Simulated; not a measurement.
Saddle point of CH6BrFSi, singlet (CH₅FSi ([CH3][SiH2][F]) + HBr → CH₅BrSi ([CH3][SiH2][Br]) + HF; bonds formed: Si1–Br7, F2–H6; bonds broken: Si1–F2, H6–Br7), PBE0-D4/def2-TZVP structure:

Si1  (-0.660, 0.124, -0.342)
F2  (-0.292, -1.796, -0.636)
H3  (-1.062, 1.211, -1.262)
H4  (-1.957, -0.438, 0.121)
C5  (0.377, 0.593, 1.117)
H6  (0.500, -1.596, -1.258)
Br7  (1.360, -0.146, -2.009)
H8  (1.176, 1.279, 0.837)
H9  (0.823, -0.296, 1.567)
H10  (-0.265, 1.064, 1.867)
(Å)

Energies are electronic, without zero-point energy. Barriers and step energies count from the start structure reached by relaxing down the imaginary mode; all methods use the PBE0-D4 structures, on which another method's saddle can fall below an end. Program: an electronic-structure code. Basis: def2-TZVPP, with def2-QZVPP for the basis limit. Cores are frozen in the correlated methods. Filled d shells of the heavier atoms are correlated. The def2 sets are not built for correlating such inner shells, so the correlated values are less sure here. B3LYP uses VWN-RPA correlation. Extrapolation: Hartree–Fock as exp(−7.88 √X), correlation as X^−2.97.

```
      method  barrier (eV)  step energy (eV)
       SPW92         1.017             0.219
      PBE-D4         1.273             0.216
     BLYP-D4             ?             0.362
   r2SCAN-D4         1.448             0.325
      B97M-V         1.675             0.419
     PBE0-D4         1.432             0.226
    B3LYP-D4         1.599             0.365
  r2SCAN0-D4             ?             0.304
    BHLYP-D4         1.774             0.390
CAM-B3LYP-D4             ?             0.433
     wB97X-V         1.614             0.346
     wB97M-V         1.524             0.327
      B2PLYP         1.677             0.390
    PBE-QIDH         1.573             0.268
  RPA on PBE         1.730             0.416
          HF         2.263             0.511
         MP2         1.617             0.302
        CCSD         1.814             0.388
     CCSD(T)         1.706             0.359
```

Problem. Fill in the withheld barriers. (An estimate is asked for; the value comes from the calculation.)

Solution. The calculation gives: r2SCAN0-D4 1.535; BLYP-D4 1.488; CAM-B3LYP-D4 1.672 eV. Each is the energy of the saddle less that of the start structure, by the same method.

For comparison, the barrier by CCSD(T) at an estimated basis limit (MP2 extrapolated from triple and quadruple zeta, plus CCSD(T) − MP2 in triple zeta) is 1.631 eV.

T1 diagnostic: at most 0.010.

Labels in which every atom is bracketed show which atoms are joined, not bond orders.

For scale, one of the runs: CCSD(T)/def2-TZVPP, 236 basis functions, launched by `dft run in.yaml --threads 8 --pin off --events-out ev --progress --plain --max-ram 19148MiB`. Time: 94 s of wall clock on 8 CPU threads of an Arm Neoverse V1; the host was shared. Peak host memory: 4.5 GiB.
